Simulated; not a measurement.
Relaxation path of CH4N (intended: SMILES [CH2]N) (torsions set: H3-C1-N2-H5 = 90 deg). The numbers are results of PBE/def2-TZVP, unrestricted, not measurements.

```xyz
6

C     -0.6264     0.1768    -0.2302
N      0.7240     0.0776     0.0988
H     -1.2189    -0.7082    -0.0769
H     -1.0872     1.1323    -0.0679
H      1.3101    -0.2280    -0.6671
H      0.8982    -0.4504     0.9434
```
Charge 0, spin multiplicity 2.

Energy above the end point at the optimiser's evaluations (trial steps that it rejected included):

```
evaluation | kcal/mol
        1 | ############################## 13.61
        2 | #################### 9.21
        3 | ################ 7.18
        4 | ##### 2.48
        5 | # 0.67
        6 |  0.09
        7 |  0.02
        8 |  0.00
        9 |  0.00
       10 |  0.00
```

Distances along the way (Å):

```json
[
 {"evaluation": "1", "C1–H4": "1.07", "C1–H3": "1.08", "N2–H6": "1.01"},
 {"evaluation": "2", "C1–H4": "1.12", "C1–H3": "1.09", "N2–H6": "1.03"},
 {"evaluation": "4", "C1–H4": "1.11", "C1–H3": "1.10", "N2–H6": "1.03"},
 {"evaluation": "6", "C1–H4": "1.09", "C1–H3": "1.09", "N2–H6": "1.02"},
 {"evaluation": "8", "C1–H4": "1.09", "C1–H3": "1.09", "N2–H6": "1.02"},
 {"evaluation": "10", "C1–H4": "1.09", "C1–H3": "1.09", "N2–H6": "1.02"}
]
```

Outcome: the intended bonds are there; minimum (Cs). <S²> = 0.75.
